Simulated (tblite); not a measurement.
C4H13N2Si, doublet, at a GFN2-xTB geometry; GFN1-xTB run with tblite.

tblite was given this input:
```
$ tblite run mol.xyz --method gfn1 --charge 0 --spin 1 --guess eeq --json tblite.json --no-restart

# file mol.xyz
20

C     -1.43929946    -0.60210120    -1.25874826
C     -1.11452609     0.20299093    -0.00210525
C     -1.97587689     1.47610705     0.02691534
C     -1.42085974    -0.63418313     1.25117763
N      0.26488671     0.60490912    -0.02862849
Si     1.65063037    -0.40958775    -0.38545330
N      2.72299624    -0.15477223     0.86701315
H     -1.14453952    -0.04278405    -2.14260525
H     -0.90836043    -1.54938180    -1.25735933
H     -2.50650997    -0.80396194    -1.30865345
H     -3.03191333     1.21875563     0.02313012
H     -1.76524936     2.05933086     0.92126911
H     -1.76120123     2.08994003    -0.84471760
H     -0.80785869    -1.53149875     1.25260894
H     -2.47017268    -0.91815535     1.27051360
H     -1.19386753    -0.06451951     2.14963564
H      0.45383763     1.28877014     0.69041255
H      1.23426674    -1.81697012    -0.24123353
H      1.90490639    -0.13726150    -1.80647459
H      3.67602941     0.13412487     0.71769085
```

What does tblite print? Leave out banner, timings and long lists.


```
xTB calculator
 | screened Coulomb repulsion
 | Coulomb electrostatics
 |  * isotropic Klopman-Ohno-Mataga-Nishimoto electrostatics
 |  * onsite third-order electrostatics
 | DFT-D3(BJ) dispersion correction

halogen bonding energy    0.0000000000000E+00 Eh
repulsion energy          2.8958923472541E-01 Eh
dispersion energy        -9.0035924423275E-03 Eh
number of electrons       4.3000000000000E+01 e
integral cutoff           2.8146159136829E+01 bohr

------------------------------------------------------------
  cycle        total energy    energy error   density error
------------------------------------------------------------
      1     -23.65251163381  -2.3933097E+01   5.1711646E-01
      2     -23.69846359794  -4.5951964E-02   3.2146763E-01
      3     -23.50276891033   1.9569469E-01   2.1818630E-01
      4     -23.73234983424  -2.2958092E-01   3.2409702E-02
      5     -23.73466508979  -2.3152555E-03   1.4408066E-02
      6     -23.73452477119   1.4031860E-04   1.3516484E-02
      7     -23.73555940892  -1.0346377E-03   3.0512583E-03
      8     -23.73560653656  -4.7127644E-05   1.1319561E-03
      9     -23.73560987555  -3.3389890E-06   8.2041706E-04
     10     -23.73561389476  -4.0192119E-06   4.2757027E-05
     11     -23.73561390377  -9.0064702E-09   4.4374779E-06
------------------------------------------------------------

electronic energy        -2.4016199546052E+01 Eh
total energy             -2.3735613903769E+01 Eh

Post processing:
 | Mayer-Wiberg bond orders

[Info] JSON dump of results written to 'tblite.json'
```
